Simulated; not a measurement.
`C=C(S)Cl` + H₂Se → `C=C(Cl)[SeH]` + H₂S at 600 K and 1 bar (substitution at a C–S bond).

Computed with an electronic-structure code on PBE0-D4/def2-TZVP structures; ΔE is electronic, products minus reactants. CCSD(T)/CBS is the MP2 limit (def2-TZVPP, def2-QZVPP) plus CCSD(T) − MP2 in def2-TZVPP, frozen cores. This one scheme is used for every species. For Se outer-core shells are correlated without core-valence functions, which leaves a few kJ/mol of doubt a bond. Scalar relativity is left out up to krypton. One conformer a species, not always the lowest.

| species | CCSD(T)/CBS energy (Eh) | H − E (kJ/mol) | S (J/(mol·K)) |
| --- | --- | --- | --- |
| `C=C(S)Cl` | -935.43076 | 155.1 | 366.9 |
| H₂Se | -2401.89790 | 57.0 | 244.8 |
| `C=C(Cl)[SeH]` | -2938.35629 | 152.5 | 382.6 |
| H₂S | -398.97279 | 60.8 | 230.9 |

H − E and S are ideal-gas, rigid-rotor, harmonic terms from PBE0-D4/def2-TZVP, for one conformer and one mirror image of each species. 1 Eh = 2625.50 kJ/mol, R = 8.31446 J/(mol·K).

Q: By hand: ΔE, ΔH, ΔS and ΔG.

A: ΔE = (-2938.35629) + (-398.97279) − (-935.43076) − (-2401.89790) = -0.00042 Eh = -1.1 kJ/mol. Δ(H − E) = 152.5 + 60.8 − 155.1 − 57.0 = 1.2, so ΔH = 0.1 kJ/mol. ΔS = 382.6 + 230.9 − 366.9 − 244.8 = 1.8 J/(mol·K). ΔG = 0.1 − 600 × (1.8)/1000 = -1.0 kJ/mol.

Q: By hand: the equilibrium constant, and the temperature at which ΔG would vanish if ΔH and ΔS stayed fixed.

A: log₁₀ K = −ΔG/(RT ln 10) = 0.1. ΔG = 0 at ΔH/ΔS = 56 K, though so small a ΔH makes that figure unsure.

TΔS isn't small against ΔH here. The sign of ΔG lies within the doubt. A doubt of 5 kJ/mol in ΔE shifts log₁₀ K by 0.4 here. Other conformers and mirror images would add mixing entropy, several J/(mol·K) or more a flexible species. These are equilibria of isolated gas molecules and say nothing of rates. Largest T1 diagnostic: 0.011 (customary marks: 0.02 for closed shells, 0.045 for open ones).

Wall-clock times of runs on species here (3 to 7 atoms): PBE0-D4/def2-TZVPP single point (4 runs), 0.25 to 4.2 s each; CCSD(T)/def2-QZVPP single point (2 runs), 7.5 to 8 s each; PBE0-D4/def2-TZVP relaxation (4 runs), 0.6 to 38 s each; CCSD(T)/def2-TZVPP single point (4 runs), 0.3 s to 1.9 min each; MP2/def2-QZVPP single point (2 runs), 14 to 31 s each; PBE0-D4/def2-TZVP vibrational analysis (4 runs), 2.9 s to 2.5 min each. They ran on 2 threads of various AMD EPYC and Arm Neoverse processors (where recorded). Some hosts were shared with other jobs. The program was a development build.
